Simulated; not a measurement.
Reaction (hydrogenolysis of the Si–F bond): `CC[SiH](F)F` + H₂ → `CC[SiH2]F` + H–F

Gas-phase electronic energies from the program, PBE0-D4/def2-TZVP geometries. CCSD(T)/CBS adds triple-zeta CCSD(T) − MP2 to the extrapolated MP2 energy (def2 sets, frozen cores). This one scheme is used for every species. Functionals use def2-TZVPP. One conformer a species, not always the lowest.

`CC[SiH](F)F`:

Cartesian coordinates in Å:
```
C -0.622 -1.256 -0.229
C 0.388 -0.360 0.488
Si 0.363 1.401 -0.067
F 0.658 1.480 -1.630
F -1.090 2.016 0.148
H -0.566 -2.283 0.135
H -1.644 -0.904 -0.074
H -0.441 -1.276 -1.306
H 1.409 -0.736 0.347
H 0.214 -0.367 1.570
H 1.331 2.284 0.618
```

H₂:

```xyz
2

H     0.059    0.259   -0.262
H    -0.059   -0.259    0.262
```

`CC[SiH2]F`:

Cartesian coordinates in Å:
```
C -0.629 1.273 0.057
C -0.360 -0.129 0.600
Si 0.850 -1.112 -0.411
F 0.285 -1.276 -1.905
H -1.044 1.233 -0.953
H -1.340 1.815 0.684
H 0.288 1.865 0.010
H 0.038 -0.078 1.622
H -1.292 -0.702 0.671
H 2.158 -0.413 -0.516
H 1.047 -2.477 0.142
```

H–F:

Z-matrix (Å, degrees):
```
F
H 1 0.920
```

```json
{"level": "B2PLYP", "ΔE (kcal/mol)": "33.5"}
{"level": "MP2/def2-SVP", "ΔE (kcal/mol)": "31.2"}
```

Problem. What does CCSD(T)/CBS give? (An estimate is asked.)

Solution. The calculation gave: +32.8 kcal/mol. The listed levels differ from it by 0.7, -1.6 kcal/mol.

Largest T1 diagnostic among the species: 0.011.

Leaving LDA and LC-ωPBE aside and taking each functional with its dispersion term where it has one, the values, not all of them listed here, spread over 3.7 kcal/mol, from HSE06-D4 to r2SCAN-D4. LDA lies +0.9 kcal/mol from PBE without D4. From r2SCAN to r2SCAN0 (25 % exact exchange), in def2-TZVPP and without D4, ΔE moves by −1.0 kcal/mol.

CCSD(T)/CBS has its own doubt, a few kJ/mol and more with outer-core shells, so smaller differences from it don't rank the levels.

Wall-clock times of runs on species here (2 to 11 atoms): PBE0-D4/def2-TZVPP single point (4 runs), 0.05 to 3 s each on 2 to 4 threads; PBE0-D4/def2-TZVP vibrational analysis (4 runs), 0.15 s to 2.6 min each on 2 to 4 threads, plus one NVIDIA H100 GPU for one of the runs. They ran on AMD EPYC 7R13 or Arm Neoverse V1 (where recorded). Some hosts and some GPUs were shared with other jobs. The program was a development build.
